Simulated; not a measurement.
Cd I, configuration [Kr] 4d10 5s2.

All-electron calculation, scalar-relativistic Kohn-Sham, LDA (Slater exchange, Perdew-Wang correlation), spin-polarised, spherical densities, finite nucleus; Fermi nuclear charge, rms radius 4.6087 fm. Program: a radial shooting solver on a logarithmic mesh with Libxc functionals.

Energy parts (hartree):
| part | energy |
|---|---|
| total | -5589.48565 |
| kinetic | 5814.44054 |
| electron-nucleus | -13519.19269 |
| Hartree | 2264.46833 |
| exchange-correlation | -149.20183 |

Orbitals (lengths in bohr, moments of r in powers of bohr; r(90%) holds 90 % of the orbital's charge):
orbital,occ.,eigenvalue (hartree),r(90%),<r^2>,<r>
1s,2,-973.5624,0.0546,0.001252,0.03043
2s,2,-144.5723,0.204,0.02047,0.1318
2p,6,-129.8126,0.187,0.01612,0.1149
3s,2,-26.92680,0.529,0.1474,0.3590
3p,6,-22.08401,0.538,0.1484,0.3576
3d,10,-14.47923,0.530,0.1335,0.3350
4s,2,-3.88951,1.28,0.8752,0.8785
4p,6,-2.46182,1.42,1.057,0.9598
4d,10,-0.43728,2.07,2.044,1.292
5s,2,-0.21883,4.35,9.514,2.867

The highest occupied level is 5s at -5.955 eV. Summed over all electrons, <r^2> = 50.22 bohr^2, which gives a Langevin (diamagnetic) susceptibility term of -39.8 x 10^-6 cm^3/mol. For comparison, the ionisation energy in NIST's Atomic Spectra Database is 8.994 eV (measured). In exact Kohn-Sham theory the highest level is minus the ionisation energy, but local and semilocal functionals leave it too shallow, through self-interaction and a potential that decays too fast; potentials with the right tail come closer. The density falls to 0.001 e/bohr^3 at r = 4.37 bohr.

The run behind this took 0.17 s (wall time) on one thread (processor not recorded).
